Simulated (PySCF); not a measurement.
Start geometry of Tc(CO)3(PF3)2 (`[O+]#[C-]->[Tc](<-[C-]#[O+])(<-[C-]#[O+])(<-[P](F)(F)F)<-[P](F)(F)F`) [radical] from GFN2-xTB (Å):
```
atom  x, y, z in Å
Tc1    0.0605   -0.0785    0.1885
C2    -0.0357   -0.0231    2.1158
O3    -0.0905   -0.0183    3.2417
P4     2.3133   -0.0432   -0.5101
F5     3.2993    0.8620    0.1506
F6     2.7157    0.3379   -1.9829
F7     3.1327   -1.3682   -0.4251
C8     0.1159    1.9595    0.0584
O9     0.1034    3.0984    0.0228
P10   -2.2151    0.0462   -0.5022
F11   -3.3382   -0.8992    0.1416
F12   -2.6810   -0.2893   -2.0032
F13   -3.1834    1.3949   -0.4767
C14   -0.1165   -1.9379    0.0796
O15   -0.1132   -3.1172   -0.0547
```

What comes out of this run: PBE0-D3(BJ)/def2-SVP geometry optimisation, gas phase, def2 core potentials past Kr (PySCF 2.14.0)?

```
atom  x, y, z in Å
Tc1   -0.0017   -0.0040   -0.1345
C2    -0.0097   -0.0233    1.7732
O3    -0.0146   -0.0346    2.9192
P4     2.2685   -0.1665   -0.3443
F5     3.1742    0.9098    0.3815
F6     2.9722   -0.0988   -1.7633
F7     2.9893   -1.4749    0.1794
C8     0.1402    1.9672   -0.2779
O9     0.2207    3.1049   -0.3432
P10   -2.2695    0.1641   -0.3605
F11   -3.1828   -0.9089    0.3615
F12   -2.9633    0.0938   -1.7842
F13   -2.9911    1.4749    0.1552
C14   -0.1428   -1.9717   -0.3159
O15   -0.2223   -3.1080   -0.4021
```

The energy falls by 1.069 eV over 18 energy and gradient evaluations, the largest force component goes from 0.1151 to 2.9e-04 Eh/bohr, and the atoms move by 0.396 Å rms after alignment. The bond that changes most is Tc1–C14 (ends: technetium bonded to 3 C and 2 P; carbon bonded to O and Tc), which lengthens by 0.110 Å. Bonds longer at the end by more than 0.005 Å: 5 of 14; shorter: 8. Among the angles that change most is P4–Tc1–P10, from 145.7° to 169.1°. Among the dihedrals that turn most is C2–Tc1–P4–F7, from 78° to 64°. Rotational constants go from 558.0, 281.9, 266.1 to 611.7, 297.8, 266.4 MHz. The orientation of the end geometry is arbitrary; only internal coordinates are fixed.

The run used 235 basis functions and 142 SCF cycles in all. Hardware: one thread of an Arm Neoverse V1, no GPU, on a shared host. Cost: 34 min wall, 1.8 GiB resident at most.

No PBE0-D3(BJ)/def2-SVP frequencies stand behind this structure, so it isn't proved a minimum. ⟨S²⟩ = 0.753 (exact for a doublet: 0.75).
